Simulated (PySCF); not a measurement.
CHCl2 (SMILES Cl[CH]Cl), doublet, at a GFN2-xTB geometry.

The PySCF input:
```python
from pyscf import gto, scf, dft

mol = gto.M(
    atom='''
C     0.142773   -0.008963    0.683594
Cl   -0.047223    1.456210   -0.146080
Cl   -0.053449   -1.451828   -0.182907
H     0.854782   -0.020714    1.491206
''',
    basis='def2-svp',
    charge=0,
    spin=1,
    verbose=4,
)

mf = dft.UKS(mol)
mf.xc = 'blyp'
mf.disp = 'd3zero'
mf.kernel()
```

Problem. Predict the number of basis functions from BLYP-D3ZERO/def2-SVP (PySCF).

Solution. 55

Problem. What Mulliken (on the basis functions themselves) charges in atom order does BLYP-D3ZERO/def2-SVP give?

Solution. C1 -0.03, Cl2 -0.02, Cl3 -0.02, H4 0.07

Problem. What is the computed dipole moment (BLYP-D3ZERO/def2-SVP)?

Solution. 0.74 D

Problem. Give the total energy at the level BLYP-D3ZERO/def2-SVP.

Solution. -958.6939 Eh

Problem. Predict the nuclear repulsion energy from BLYP-D3ZERO/def2-SVP.

Solution. 126.7951 Eh

These values belong to the state on which the SCF converged, which isn't shown to be the lowest.
